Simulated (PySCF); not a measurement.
Exercise with solution: chemical shift, span and skew from a shielding tensor

GeFCl2Br, SMILES [Cl][Ge]([Br])([Cl])[F]. Atoms are numbered in the order given.

```xyz
5

F     -0.6560    -1.9366     0.0000
Ge    -0.4065    -0.2271     0.0000
Cl    -1.3394     0.5535     1.7566
Cl    -1.3394     0.5535    -1.7566
Br     1.8415     0.1679     0.0000
```

Geometry: B3LYP-D3(BJ)/def2-SVP.

GIAO shieldings from PBE/pcSseg-1 (PySCF), non-relativistic, no solvent. The symmetric part of the tensor of F1 has the principal values 130.2, 132.1, 317.4 ppm. The same nucleus in CFCl3 has σ = 133.6 ppm at this level (PySCF, at its B3LYP-D3(BJ)/def2-TZVP geometry). Without spin–orbit terms, shifts of atoms bonded to Cl or Br come out too high.

Task: Work out the isotropic shielding, the ¹⁹F shift against CFCl3, the span and the skew.

Result: 
σ(iso) = (σ11 + σ22 + σ33)/3 = 193.2 ppm. δ = σ(ref) − σ(iso) = 133.6 − (193.2) = -59.6 ppm.
Span Ω = σ33 − σ11 = 187.2 ppm. Skew κ = 3(σ(iso) − σ22)/Ω = 0.98, an axial tensor. Tumbling in solution averages the tensor to δ; in a static solid the shielding alone would spread this spin-1/2 line over Ω.
